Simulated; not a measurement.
Born–Oppenheimer molecular dynamics of CH$_{7}$ClSn (10 atoms, charge 0, multiplicity 1). It starts at the highest image of a converged band. Of that band: Neighbouring images differ by up to 1.6 eV, so the band resolves the path poorly. A vibrational analysis at the climbing image gives one clearly imaginary mode, 946i cm⁻¹: a first-order saddle point.

Computed with an electronic-structure code, RKS r2SCAN/def2-SVP.

```yaml
ensemble: NVE (velocity Verlet)
time_step: 0.5 fs
steps_asked: 200
starting_velocities_drawn_for: 300 K
seed: 5476
```

Frames 5 fs apart, positions in Å, forces in eV/Å.

Velocities at 30.0 fs (Å/ps):

```
Sn 1.58 1.02 -1.92
Cl -5.31 0.81 -4.20
H -0.70 -2.44 6.66
H 29.35 4.01 1.80
H -16.30 -11.75 -26.38
H 11.33 7.04 17.07
C -0.73 -11.68 25.30
H -11.28 1.91 20.60
H 2.99 -2.99 17.01
H -6.40 -5.62 35.59
```

```xyz
10
Properties=species:S:1:pos:R:3:forces:R:3 time_fs=30.0 energy_less_start_eV=-0.549 T=831
Sn -0.662 0.213 -1.048 1.66 0.01 -1.11
Cl 2.029 0.524 -1.012 -0.95 0.04 -0.73
H -0.695 -1.097 -2.117 0.05 -0.17 -0.10
H -1.898 0.038 0.049 -0.53 -0.01 0.55
H -0.759 1.738 -1.674 -0.16 0.79 -0.43
H 0.916 0.025 0.573 -0.15 -0.56 -0.18
C 0.302 -0.371 1.398 0.28 -0.33 1.06
H -0.452 -1.153 1.238 0.09 0.18 -0.16
H -0.102 0.530 1.858 -0.33 -0.11 0.67
H 1.102 -0.840 1.987 0.04 0.15 0.43
10
Properties=species:S:1:pos:R:3:forces:R:3 time_fs=35.0 energy_less_start_eV=-0.989 T=1256
Sn -0.652 0.218 -1.058 1.45 0.87 -1.48
Cl 1.999 0.528 -1.035 -1.36 -0.02 -0.43
H -0.693 -1.132 -2.096 0.01 -0.09 0.02
H -1.826 0.058 0.139 -0.15 0.12 0.25
H -0.858 1.748 -1.847 -0.07 -0.27 0.10
H 0.914 -0.040 0.692 -0.25 -0.58 0.17
C 0.305 -0.427 1.532 0.44 0.65 1.27
H -0.497 -1.139 1.322 0.22 -0.18 -0.03
H -0.118 0.483 2.006 -0.06 -0.42 0.11
H 1.067 -0.858 2.205 -0.23 -0.07 0.02
10
Properties=species:S:1:pos:R:3:forces:R:3 time_fs=40.0 energy_less_start_eV=-1.295 T=1553
Sn -0.639 0.225 -1.072 0.62 0.95 -1.09
Cl 1.960 0.532 -1.061 -1.60 -0.07 -0.12
H -0.689 -1.183 -2.069 -0.03 0.12 0.24
H -1.785 0.105 0.278 0.65 0.22 -0.67
H -0.971 1.712 -2.001 0.09 -0.71 0.47
H 0.888 -0.214 0.813 0.43 0.32 0.02
C 0.313 -0.474 1.692 -0.35 -0.58 1.07
H -0.490 -1.162 1.406 0.19 -0.37 0.36
H -0.157 0.371 2.192 -0.11 0.52 -0.19
H 0.994 -0.898 2.437 0.11 -0.40 -0.08
10
Properties=species:S:1:pos:R:3:forces:R:3 time_fs=45.0 energy_less_start_eV=-1.716 T=1959
Sn -0.625 0.234 -1.088 1.18 0.03 -0.89
Cl 1.910 0.536 -1.088 -1.52 -0.06 0.08
H -0.693 -1.215 -1.991 -0.04 -0.07 0.14
H -1.616 0.200 0.290 0.18 0.12 0.08
H -1.068 1.538 -2.065 -0.04 0.32 -0.17
H 0.936 -0.329 0.967 -0.12 0.30 0.89
C 0.317 -0.530 1.873 -0.01 -0.61 0.24
H -0.444 -1.264 1.564 -0.05 -0.05 0.23
H -0.205 0.338 2.326 0.37 -0.11 -0.44
H 0.936 -1.013 2.648 0.07 0.13 -0.16
10
Properties=species:S:1:pos:R:3:forces:R:3 time_fs=50.0 energy_less_start_eV=-1.998 T=2232
Sn -0.609 0.243 -1.106 1.31 -0.19 -1.15
Cl 1.849 0.539 -1.114 -1.13 0.01 0.17
H -0.706 -1.264 -1.880 -0.07 -0.22 0.07
H -1.406 0.327 0.329 -0.24 0.15 0.79
H -1.175 1.420 -2.160 -0.06 0.44 -0.28
H 0.998 -0.370 1.256 0.35 0.09 -0.54
C 0.317 -0.601 2.061 -0.09 -1.04 0.45
H -0.406 -1.376 1.770 -0.15 0.25 -0.28
H -0.190 0.307 2.385 -0.08 0.10 0.36
H 0.899 -1.105 2.840 0.14 0.42 0.42
10
Properties=species:S:1:pos:R:3:forces:R:3 time_fs=55.0 energy_less_start_eV=-2.153 T=2383
Sn -0.590 0.251 -1.126 -0.40 0.25 -0.29
Cl 1.782 0.542 -1.140 -0.29 0.12 0.08
H -0.736 -1.352 -1.747 -0.08 0.16 0.20
H -1.229 0.483 0.496 0.26 0.00 -0.79
H -1.284 1.387 -2.300 0.38 -0.40 0.55
H 1.091 -0.406 1.484 -0.71 -0.57 0.34
C 0.320 -0.687 2.257 1.10 0.54 -0.22
H -0.402 -1.442 1.921 0.03 0.11 -0.22
H -0.175 0.272 2.504 -0.04 -0.44 0.30
H 0.885 -1.105 3.109 -0.25 0.24 0.05
10
Properties=species:S:1:pos:R:3:forces:R:3 time_fs=60.0 energy_less_start_eV=-2.190 T=2418
Sn -0.572 0.260 -1.147 -1.25 -0.23 0.36
Cl 1.712 0.546 -1.165 1.03 0.22 -0.10
H -0.783 -1.407 -1.572 -0.05 0.29 0.14
H -1.007 0.641 0.512 -0.01 -0.10 -0.76
H -1.317 1.281 -2.334 0.21 -0.11 0.24
H 1.093 -0.540 1.728 0.71 0.13 -0.70
C 0.337 -0.767 2.453 -0.45 0.25 0.77
H -0.388 -1.481 2.032 0.20 -0.13 0.35
H -0.180 0.166 2.691 -0.23 0.19 -0.09
H 0.825 -1.063 3.395 -0.17 -0.50 -0.21
10
Properties=species:S:1:pos:R:3:forces:R:3 time_fs=65.0 energy_less_start_eV=-1.973 T=2209
Sn -0.556 0.269 -1.167 -1.86 -1.10 0.32
Cl 1.650 0.552 -1.190 2.79 0.33 -0.36
H -0.844 -1.402 -1.366 -0.04 -0.03 -0.02
H -0.795 0.786 0.383 -0.56 0.26 0.76
H -1.310 1.161 -2.328 -0.35 0.55 -0.71
H 1.171 -0.668 1.896 -0.58 0.07 0.90
C 0.353 -0.840 2.656 0.25 0.76 -0.60
H -0.341 -1.556 2.208 -0.07 -0.37 0.28
H -0.224 0.082 2.855 0.22 0.03 -0.39
H 0.732 -1.126 3.644 0.21 -0.50 -0.17
10
Properties=species:S:1:pos:R:3:forces:R:3 time_fs=70.0 energy_less_start_eV=-1.806 T=2046
Sn -0.544 0.275 -1.187 -3.88 -0.24 0.62
Cl 1.607 0.560 -1.219 4.26 0.38 -0.55
H -0.914 -1.396 -1.164 0.01 0.03 -0.11
H -0.704 0.976 0.372 -0.59 -0.03 -0.08
H -1.356 1.136 -2.445 0.19 -0.14 0.14
H 1.195 -0.770 2.190 0.87 0.22 -0.53
C 0.368 -0.902 2.855 -1.30 -0.96 0.69
H -0.295 -1.694 2.448 0.16 0.29 -0.07
H -0.228 0.015 2.948 0.15 0.06 0.10
H 0.679 -1.288 3.844 0.14 0.40 -0.20
10
Properties=species:S:1:pos:R:3:forces:R:3 time_fs=75.0 energy_less_start_eV=-1.613 T=1861
Sn -0.540 0.281 -1.205 -4.85 0.26 1.15
Cl 1.592 0.570 -1.250 4.69 0.36 -0.56
H -0.980 -1.381 -0.989 0.14 0.25 -0.21
H -0.750 1.157 0.353 -0.40 -0.47 -0.85
H -1.366 1.091 -2.544 0.42 -0.41 0.49
H 1.308 -0.839 2.447 -0.90 -0.18 0.40
C 0.368 -0.977 3.058 1.07 -0.27 -0.79
H -0.233 -1.795 2.660 -0.25 -0.03 -0.61
H -0.199 -0.039 3.057 -0.01 -0.06 0.37
H 0.664 -1.376 4.028 0.09 0.54 0.60
10
Properties=species:S:1:pos:R:3:forces:R:3 time_fs=80.0 energy_less_start_eV=-1.862 T=2101
Sn -0.546 0.287 -1.220 -3.70 -0.25 1.18
Cl 1.608 0.583 -1.286 3.93 0.26 -0.40
H -1.016 -1.318 -0.862 0.17 -0.07 -0.20
H -0.893 1.243 0.163 -0.26 -0.02 -0.01
H -1.294 0.965 -2.556 -0.14 0.07 -0.55
H 1.310 -0.931 2.739 0.81 0.15 -0.68
C 0.379 -1.062 3.254 -0.54 -0.42 0.82
H -0.203 -1.874 2.766 0.17 0.37 0.28
H -0.172 -0.107 3.244 -0.03 -0.21 0.04
H 0.653 -1.343 4.299 -0.42 0.11 -0.48
10
Properties=species:S:1:pos:R:3:forces:R:3 time_fs=85.0 energy_less_start_eV=-2.013 T=2247
Sn -0.559 0.293 -1.234 -2.30 -0.13 0.23
Cl 1.651 0.598 -1.324 2.34 0.14 -0.15
H -1.012 -1.272 -0.780 0.15 -0.34 -0.10
H -1.101 1.327 -0.034 -0.15 0.38 0.49
H -1.238 0.840 -2.674 -0.05 -0.06 -0.45
H 1.383 -1.005 2.943 -0.76 -0.03 0.42
C 0.391 -1.150 3.457 1.19 1.17 -0.62
H -0.160 -1.905 2.910 -0.32 -0.56 0.21
H -0.156 -0.203 3.437 -0.14 0.23 -0.41
H 0.567 -1.297 4.516 0.03 -0.81 0.38
```

Of the whole run (100 fs, mean temperature of the second half 2236 K): The conserved energy stayed within 0.093 meV per atom of its start (net change 0.062 meV per atom), so the integration is sound. The system heated up, since it started high on the potential surface and ran downhill. A run of 0.1 ps of so small a system gives no equilibrium averages. The orbitals stay closed-shell, which can raise the energy where a bond breaks towards radicals; this wasn't checked here.

Time of the run: 16 min on 2 threads of Arm Neoverse N1 (shared host), peak memory 0.17 GiB.
